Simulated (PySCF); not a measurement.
Species: CH₆Cl₂GeSi.
Atom-mapped SMILES: `[Cl:1][CH:2]([Cl:3])[SiH2:4][GeH3:5]` (hydrogens: H6 on C2; H7, H8 on Si4; H9, H10, H11 on Ge5)

Structure used (PBE0-D3(BJ)/def2-SVP), in Å, numbered top down from 1:
```
atom  x, y, z in Å
Cl1   -1.6208    0.3320   -1.9265
C2    -1.6977    0.1919   -0.1498
Cl3   -1.6732    1.7920    0.6380
Si4   -0.2057   -0.8370    0.4642
Ge5    1.7970    0.3027   -0.1322
H6    -2.6685   -0.2622    0.0890
H7    -0.3362   -0.9852    1.9455
H8    -0.2918   -2.1853   -0.1741
H9     1.8909    0.4543   -1.6581
H10    3.0044   -0.5182    0.3593
H11    1.8379    1.6887    0.5290
```

Computed with PySCF 2.14.0, PBE0-D3(BJ)/def2-SVP geometry optimisation, gas phase.

Take the most abundant isotopes and a rigid rotor. The values belong to one conformer with, in the numbering `[Cl:1][CH:2]([Cl:3])[SiH2:4][GeH3:5]`, Cl1–C2–Si4–Ge5 61°.

Problem. What are A, B and C (MHz)?

Solution. Ia = 251.08, Ib = 601.79, Ic = 667.66 u·Å²; 505379 MHz·u·Å²/I gives A = 2013, B = 839.8, C = 756.9 MHz.

Problem. Classify the top.

Solution. An asymmetric top: κ = (2 × 839.8 − 2013 − 756.9)/(2013 − 756.9) = -0.87.

Problem. Is it planar, by Δ = Ic − Ia − Ib?

Solution. Not planar: Δ = Ic − Ia − Ib = -185.21 u·Å². For a rigid frame Δ = −2 Σ m c², so Σ m c² = 92.61 u·Å² lies off the ab plane: 14.99 from hydrogen and 77.61 from heavier atoms. The atom farthest from that plane is 2.28 Å away.

Problem. List the rotational levels J(Ka,Kc) to J = 3 (cm⁻¹).

Solution. Above 0(0,0):
J = 1: 1(0,1) 0.0533, 1(1,1) 0.0924, 1(1,0) 0.0952
J = 2: 2(0,2) 0.1596, 2(1,2) 0.1961, 2(1,1) 0.2044, 2(2,1) 0.3218, 2(2,0) 0.3220
J = 3: 3(0,3) 0.3189, 3(1,3) 0.3517, 3(1,2) 0.3683, 3(2,2) 0.4816, 3(2,1) 0.4823, 3(3,1) 0.6842, 3(3,0) 0.6842
Those of J = 1 are B + C, A + C and A + B.

Problem. Which lines would a microwave search look for?

Solution. The dipole components are |μa| = 0.20 D, |μb| = 0.00 D, |μc| = 1.33 D; the mirror of this Cs structure is the ac plane, so μb vanishes by symmetry (the 0.01 D computed is a residue) and there are no b-type lines. The squared components, which scale the intensities, stand as 0.02 : 1.00 (a : c). Some lines, for components of 0.1 D or more:

```
type  branch         J(Ka,Kc)    MHz  lower level (cm⁻¹)
   c       Q  5(2,4) ← 5(1,4)   3041               0.859
   a       R  2(1,1) ← 1(1,0)   3276               0.095
   c       R  2(1,1) ← 1(0,1)   4532               0.053
   a       R  3(0,3) ← 2(0,2)   4773               0.160
   a       R  3(1,2) ← 2(1,1)   4912               0.204
   c       R  3(1,2) ← 2(0,2)   6255               0.160
   a       R  4(3,2) ← 3(3,1)   6395               0.684
   a       R  4(3,1) ← 3(3,0)   6396               0.684
   a       R  5(1,5) ← 4(1,4)   7759               0.559
   c       R  4(1,3) ← 3(0,3)   8025               0.319
   c       R  3(2,1) ← 2(1,1)   8330               0.204
   c       Q  5(4,2) ← 5(3,2)   8486               1.164
   c       Q  4(4,1) ← 4(3,1)   8493               0.898
   c       R  4(2,3) ← 3(1,3)  10278               0.352
   c       R  4(3,1) ← 3(2,1)  12450               0.482
   c       R  4(3,2) ← 3(2,2)  12470               0.482
   c       R  4(4,0) ← 3(3,0)  14889               0.684
```

Problem. Estimate the classical rotational partition function at 25 K, 100 K and 200 K.

Solution. Point group Cs, symmetry number σ = 1; q = (√π/σ)·√((kT/h)³/(ABC)), k/h = 20836.6 MHz/K: 18600 at 25 K, 149000 at 100 K, 422000 at 200 K.

No PBE0-D3(BJ)/def2-SVP frequencies stand behind this structure, so it isn't proved a minimum. Constants of a rigid frame at the computed geometry: no zero-point averaging, no centrifugal distortion. A rigid rotor knows nothing of internal rotation, which can split or shift real lines. Quadrupole hyperfine structure (35Cl) is left out.

The PBE0-D3(BJ)/def2-SVP geometry optimisation behind this (11 atoms in its input) needed 44 s of wall time on one thread of Arm Neoverse V2, with a peak memory of 0.52 GiB. The host was shared with other jobs.
